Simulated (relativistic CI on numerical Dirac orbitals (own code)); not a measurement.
## One change at a time: Ac LXXIV

Base calculation: Dirac-Coulomb-Breit CI, KLI orbitals optimised for each configuration, model QED, unscaled Slater integrals.

CI space (outside the closed core [Ne]): 3s2.3p4, 3s2.3p3.3d, 3s.3p5, 3p6, 3s.3p4.3d, 3s.3p3.3d2, 3p5.3d, 3s2.3p2.3d.4p, 3s2.3p3.4s, 3s.3p3.3d.4s, 3p5.4s, 3s2.3p3.4p, 3p5.4p, 3s2.3p3.4d, 3s2.3p3.4f, 3s.3p4.4s, 3p4.3d.4p, 3s.3p4.4p, 3s.3p4.4d, 3s.3p4.4f, 3s2.3p3.5s, 3s2.3p2.4s.4p, 3s2.3p3.5p, 3s2.3p3.5d, 3s2.3p3.5f, 3s2.3p3.5g, 3s.3p3.4s2, 3s.3p4.5s, 3s2.3p2.3d2, 3s2.3p.3d3, 3s.3p2.3d3, 3s2.3p.3d2.4s, 3s2.3p.3d2.4p, 3s2.3p.3d2.4d, 3p4.3d2, 3p3.3d3, 3p3.3d2.4s, 3p3.3d2.4p, 3p3.3d2.4d, 3s2.3p2.3d.4s, 3s.3p2.3d2.4s, 3s2.3p.3d.4s2, 3s2.3p.3d.4s.4p, 3s2.3p.3d.4s.4d, 3p4.3d.4s, 3p3.3d.4s2, 3p3.3d.4s.4p, 3p3.3d.4s.4d, 3s2.3p2.4s2, 3s.3p2.3d.4s2, 3s2.3p.4s2.4p, 3s2.3p.4s2.4d, 3s2.3p2.4p2, 3s2.3p.3d.4p2, 3s.3p2.3d.4p2, 3s2.3p.4s.4p2, 3s2.3p.4p3, 3s2.3p.4p2.4d, 3s.3p3.4s.4p, 3s.3p2.3d.4s.4p, 3s.3p2.4s2.4p, 3s.3p2.4s.4p2, 3s.3p2.4s.4p.4d. Double excitations out of closed p, d and f shells are left out; levels of such configurations are missing from the list, as are those of other unlisted configurations, and high levels can miss mixing partners. These lack a partner that the ground configuration has and come out too high: 3s2.3p3.4f, 3s.3p4.4p, 3s.3p4.4d, 3s.3p4.4f, 3s2.3p3.5s.

Variants: (1) one mean potential for all configurations. Shifts of the energy above 3s2.3p4 3P_2, in eV, for the lowest level and the first level of each name with at least 55 % of one term (blank where a level changes its place among those of its configuration and J or its character, or is not in the variant):

| Level | Base | Δ(1) |
| --- | --- | --- |
| 3s2.3p4 3P_2 | 0.00 | 0.00 |
| 3s2.3p4 1S_0 | 25.53 | 0.00 |
| 3s2.3p3.3d 3P°_0 | 310.11 | -0.33 |
| 3s2.3p2.3d2 3P_0 | 643.31 | -0.45 |
| 3s2.3p4 3P_1 | 864.14 | +0.01 |
| 3s2.3p4 1D_2 | 875.58 | +0.01 |
| 3s.3p5 3P°_2 | 1112.98 | +0.10 |
| 3s2.3p3.3d 3G°_5 | 1356.47 | -0.33 |
| 3s2.3p3.3d 1S°_0 | 1362.12 | -0.33 |
| 3s.3p4.3d 3P_0 | 1443.02 | -0.15 |

At this charge energies of transitions that change n are usually good to better than 1 %, and those within a shell (Δn = 0) to a few per cent.

Ionisation energy from the two ground configurations alone: base 9288.14 eV. The NIST ASD value (theoretical) is 9290 eV.

LS names give the leading component of a level, which can be under half, so a name can repeat, a term be missing and a line seem to break the LS rules.

Timing: two timed runs behind this took 14 s of wall time each, on one thread of Intel Xeon Platinum 8488C (Sapphire Rapids). The hosts were shared with other jobs.
